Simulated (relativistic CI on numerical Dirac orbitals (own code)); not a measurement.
**Sg¹⁰⁴⁺: computed level list**

Calculated at this level of theory: Dirac-Coulomb-Breit CI, separate exchange-only KLI orbitals for each configuration, a model potential for QED, unscaled Slater integrals (own radial code, finite nucleus).

Configuration list: 1s2, 1s.2s, 1s.2p, 1s.3s, 1s.3p, 1s.3d, 1s.4s, 1s.4p, 1s.4d, 1s.4f, 1s.5s, 1s.5p, 1s.5d, 1s.5f, 1s.5g, 1s.6s, 1s.6p, 1s.6d, 2s2. Levels of other configurations are missing.

| No. | Configuration | Term | J | E (eV) | % | Landé g | Lifetime (s) | jj configuration (%) |
| --- | --- | --- | --- | --- | --- | --- | --- | --- |
| 1 | 1s2 | 1S | 0 | 0 | 100 |  |  | closed (100) |
| 2 | 1s.2s | 3S | 1 | 134722 | 100 | 1.699 | 1.59e-15 | 1s 2s (100) |
| 3 | 1s.2p | 3P° | 1 | 134830 | 67 | 1.030 | 1.84e-17 | 1s 2p1/2 (100) |
| 4 | 1s.2p | 3P° | 0 | 135047 | 100 |  |  | 1s 2p1/2 (100) |
| 5 | 1s.2s | 1S | 0 | 135117 | 100 |  |  | 1s 2s (100) |
| 6 | 1s.2p | 3P° | 2 | 143836 | 100 | 1.319 | 8.55e-16 | 1s 2p3/2 (100) |
| 7 | 1s.2p | 1P° | 1 | 143910 | 67 | 1.186 | 1.19e-17 | 1s 2p3/2 (100) |
| 8 | 1s.3s | 3S | 1 | 162576 | 100 | 1.734 | 4.03e-16 | 1s 3s (100) |
| 9 | 1s.3p | 3P° | 1 | 162597 | 67 | 1.066 | 6.43e-17 | 1s 3p1/2 (100) |
| 10 | 1s.3p | 3P° | 0 | 162651 | 100 |  | 2.16e-16 | 1s 3p1/2 (100) |
| 11 | 1s.3s | 1S | 0 | 162679 | 100 |  | 4.60e-16 | 1s 3s (100) |
| 12 | 1s.3p | 3P° | 2 | 165284 | 100 | 1.353 | 5.24e-16 | 1s 3p3/2 (100) |
| 13 | 1s.3d | 3D | 2 | 165289 | 60 | 0.952 | 9.78e-17 | 1s 3d3/2 (100) |
| 14 | 1s.3d | 3D | 1 | 165302 | 100 | 0.574 | 1.03e-16 | 1s 3d3/2 (100) |
| 15 | 1s.3p | 1P° | 1 | 165308 | 67 | 1.241 | 3.75e-17 | 1s 3p3/2 (100) |
| 16 | 1s.3d | 3D | 3 | 165897 | 100 | 1.225 | 1.28e-16 | 1s 3d5/2 (100) |
| 17 | 1s.3d | 1D | 2 | 165904 | 60 | 1.108 | 1.20e-16 | 1s 3d5/2 (100) |
| 18 | 1s.4s | 3S | 1 | 171882 | 100 | 1.746 | 6.61e-16 | 1s 4s (100) |
| 19 | 1s.4p | 3P° | 1 | 171889 | 67 | 1.079 | 1.53e-16 | 1s 4p1/2 (100) |
| 20 | 1s.4p | 3P° | 0 | 171910 | 100 |  | 3.87e-16 | 1s 4p1/2 (100) |
| 21 | 1s.4s | 1S | 0 | 171922 | 100 |  | 7.24e-16 | 1s 4s (100) |
| 22 | 1s.4p | 3P° | 2 | 173001 | 100 | 1.365 | 8.38e-16 | 1s 4p3/2 (100) |
| 23 | 1s.4d | 3D | 2 | 173003 | 60 | 0.964 | 2.19e-16 | 1s 4d3/2 (100) |
| 24 | 1s.4d | 3D | 1 | 173009 | 100 | 0.594 | 2.33e-16 | 1s 4d3/2 (100) |
| 25 | 1s.4p | 1P° | 1 | 173011 | 67 | 1.262 | 8.65e-17 | 1s 4p3/2 (100) |
| 26 | 1s.4f | 3F° | 3 | 173263 | 57 | 0.951 | 5.32e-16 | 1s 4f5/2 (100) |
| 27 | 1s.4d | 3D | 3 | 173263 | 100 | 1.237 | 2.94e-16 | 1s 4d5/2 (100) |
| 28 | 1s.4f | 3F° | 2 | 173265 | 100 | 0.724 | 5.33e-16 | 1s 4f5/2 (100) |
| 29 | 1s.4d | 1D | 2 | 173266 | 60 | 1.125 | 2.71e-16 | 1s 4d5/2 (100) |
| 30 | 1s.4f | 3F° | 4 | 173384 | 100 | 1.174 | 5.73e-16 | 1s 4f7/2 (100) |

Energies count from the lowest computed level; ° marks odd parity; lifetimes are radiative, by E1, M1, E2, M2 decay to levels of this space only; some are left blank where a channel outside the calculation adds to the decay or the decay crosses a small, uncertain gap. Filled j subshells are mostly left out of the jj labels.

The mean weight of the leading LS term, summed over parents, in these 30 levels is 87 %, and that of the leading jj configuration (from the same eigenvectors) 100 %, so jj coupling describes them better and the LS labels are nominal.

At this charge energies of transitions that change n are usually good to better than 1 %, and those within a shell (Δn = 0) to a few per cent.

LS names give the leading component of a level, which can be under half, so a name can repeat, a term be missing and a line seem to break the LS rules.

A run of the calculation behind this took 1.5 s of wall time on one thread (processor not recorded).
